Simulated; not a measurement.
Series: Si29H36 with surface Si-H replaced by Si-Br. Isolated molecules, 0 K electronic values unless said otherwise. Each species was relaxed from one start; no search for lower structures was made at this level.

The numbers are results of an electronic-structure code with PBE-D3(BJ)/def2-SVP, not measurements.

```tsv
species	LUMO (eV)	vertical electron affinity (Delta-SCF) (eV)	dipole moment (D)	vertical ionisation energy (Delta-SCF) (eV)
0 of 12 monohydride sites (Si29H36 nanodot)	-2.43	–	0.00	7.55
1 of 12 monohydride sites (Si29H35(Br)1 nanodot, groups spread as far apart as possible)	(withheld)	1.28	1.37	7.55
2 of 12 monohydride sites (Si29H34(Br)2 nanodot, groups spread as far apart as possible)	(withheld)	1.41	1.13	(withheld)
4 of 12 monohydride sites (Si29H32(Br)4 nanodot, groups spread as far apart as possible)	-2.81	1.54	0.00	7.55
```

Task: Some entries are withheld; supply them.

Result: 
- 1 of 12 monohydride sites (Si29H35(Br)1 nanodot, groups spread as far apart as possible), LUMO (eV): -2.58
- 2 of 12 monohydride sites (Si29H34(Br)2 nanodot, groups spread as far apart as possible), LUMO (eV): -2.70
- 2 of 12 monohydride sites (Si29H34(Br)2 nanodot, groups spread as far apart as possible), vertical ionisation energy (Delta-SCF) (eV): 7.54
